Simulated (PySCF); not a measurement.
Electron correlation in Fm⁸⁴⁺ (fermium, charge +84)

[Ne] 3s2 3p4, high-spin 3P determinant. Calculation: PySCF 2.14, in an even-tempered Gaussian basis (16 s from 31 bohr⁻², ratio 2.5; 13 p from 40 bohr⁻², ratio 2.5; 4 d from 160 bohr⁻², ratio 2.7; 4 f from 240 bohr⁻², ratio 2.7); scalar relativity by spin-free X2C-1e. Frozen: 1s2; 14 electrons correlated; the 18 highest virtual orbitals of each spin left out.

```tsv
level	correlation energy (mhartree)
CCSD	-673.29
(T)	-0.26
CCSD(T)	-673.55
```

Diagnostics: T1 = 0.00011, D1 = 0.0005, largest double amplitude 0.009.

Spin-orbit coupling is strong in this species (close to jj coupling), so the high-spin LS determinant is a model state, not a physical level.

Cost of the coupled-cluster step: roughly 80 core-seconds, for 14 correlated electrons.

At this charge the one-electron X2C treatment keeps the bare 1/r₁₂, with no two-electron picture change or Breit term. The effect here is smaller than on the frozen 1s shell; and a scalar Hamiltonian misses the large spin-orbit splitting of the p shells, which matters for ns² → np² pairs.

Spin-orbit coupling is strong in this species, so the high-spin LS determinant is a model state.
